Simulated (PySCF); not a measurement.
Geometry:
```tsv
atom	x (Å)	y (Å)	z (Å)
Rh1	0.011	-0.001	-0.629
Si2	0.010	-0.011	1.816
H3	0.721	1.186	2.362
H4	0.691	-1.231	2.349
H5	-1.386	0.003	2.351
C6	0.009	0.008	-2.583
O7	0.005	0.014	-3.719
C8	1.935	-0.015	-0.405
O9	3.066	-0.022	-0.264
C10	-0.957	1.657	-0.386
O11	-1.537	2.625	-0.226
C12	-0.975	-1.650	-0.398
O13	-1.563	-2.614	-0.244
```

- geometry: PBE0-D3(BJ)/def2-SVP
- σ from GIAO-B3LYP/pcSseg-1 (def2-TZVP on Rh)
- program: PySCF
- fast rotation and ring inversion assumed for equivalent nuclei, scalar relativity only through the core potential, isolated molecule, one conformer

Chemical shifts δ = σref − σ; TMS for 13C (σ = 179.24 ppm) and 1H (σ = 31.38 ppm) and 29Si (σ = 337.86 ppm); 17O (σ = 334.04 ppm) against H2O, all at this level.

| atoms | nucleus | count | δ (ppm) |
| --- | --- | --- | --- |
| Si2 | 29Si | 1 | ? |
| C6/C8/C10/C12 | 13C | 4 | ? |
| O7/O9/O11/O13 | 17O | 4 | 430.3 |
| H3/H4/H5 | 1H | 3 | 4.21 |

Fill in the missing shifts.

Results:


- C6/C8/C10/C12: 211.5 ppm, carbon bonded to O, Rh
- Si2: -50.2 ppm, silicon bonded to Rh, 3 H

Rh is described by an effective core potential, so it has no shielding of its own here; spin–orbit effects on the atoms bonded to it, which can be large, are absent, and the values of these neighbours are rough. Shifts are as computed, not scaled to solution data. Of 1211 compounds with measured shifts, 218 miss one by over three times the rms of a fit or turn the order of signals round; such compounds aren't used in these exercises. The averaged O atoms aren't alike in the static structure (σ from -111 to -91 ppm); the average presumes fast exchange among these sites. Unscaled 17O shifts of doubly bonded oxygen tend to come out too high, by tens of ppm or more. Experimental scales use liquid or dissolved standards, which lie at an offset from isolated H2O (liquid H2O: subtract about 36 ppm).

Timing: the B3LYP/pcSseg-1 Rh:def2-TZVP NMR shielding run behind this (13 atoms in its input) took 38 s of wall time on one thread of Arm Neoverse V1, with a peak memory of 1.1 GiB. The host was shared, so the time is rough.
